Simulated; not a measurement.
All-electron atom: Fe2+ in [Ar] 3d6 (the NIST ground configuration). Method: Dirac Kohn-Sham, PBE, spin-unpolarised, spherical densities, point nucleus; open shells are shared between the two j in proportion to 2j + 1; computed with a radial shooting solver on a logarithmic mesh with Libxc functionals.

Unscreened Slater integrals over Kohn-Sham orbitals (cm^-1). Large and small components are both included. Empty in this configuration: 4s1/2.

F0(3d5/2,3d5/2): 188750
F2(3d5/2,3d5/2): 86079
F4(3d5/2,3d5/2): 53310
F0(3d5/2,3d3/2): 189180
F2(3d5/2,3d3/2): 86274
G2(3d5/2,3d3/2): 86211
G4(3d5/2,3d3/2): 53395
F0(3d5/2,3p3/2): 206980
F2(3d5/2,3p3/2): 96775
G1(3d5/2,3p3/2): 120090
G3(3d5/2,3p3/2): 72397
F0(3d5/2,3p1/2): 207980
G3(3d5/2,3p1/2): 72657
F0(3d5/2,4s1/2): 98247
G2(3d5/2,4s1/2): 13397
F0(3d3/2,3d3/2): 189610
F2(3d3/2,3d3/2): 86473
F0(3d3/2,3p3/2): 207500
F2(3d3/2,3p3/2): 97042
G1(3d3/2,3p3/2): 120370
G3(3d3/2,3p3/2): 72580
F0(3d3/2,3p1/2): 208500
G1(3d3/2,3p1/2): 120990
F0(3d3/2,4s1/2): 98307
G2(3d3/2,4s1/2): 13281
F0(3p3/2,3p3/2): 230530
F2(3p3/2,3p3/2): 115180
F0(3p3/2,3p1/2): 231780
G2(3p3/2,3p1/2): 115710
F0(3p3/2,4s1/2): 100860
G1(3p3/2,4s1/2): 6705.8
F0(3p1/2,3p1/2): 233050
F0(3p1/2,4s1/2): 100970
G1(3p1/2,4s1/2): 6628.4
F0(4s1/2,4s1/2): 78933

The calculation behind this took 0.09 s (wall time) on one thread (processor not recorded).
